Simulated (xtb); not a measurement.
xtb input:

```bash
xtb mol.xyz --gfn 1 --sp --chrg 1 --uhf 0
```
mol.xyz:
```
3

Y      0.28427316     0.17044935     0.07389960
F     -0.99811462     0.73578155    -1.23881457
F     -0.23373574    -1.47439538     0.91858298
```

Q: What final total energy does it print?

A: -10.74748 Eh (GFN1-xTB).
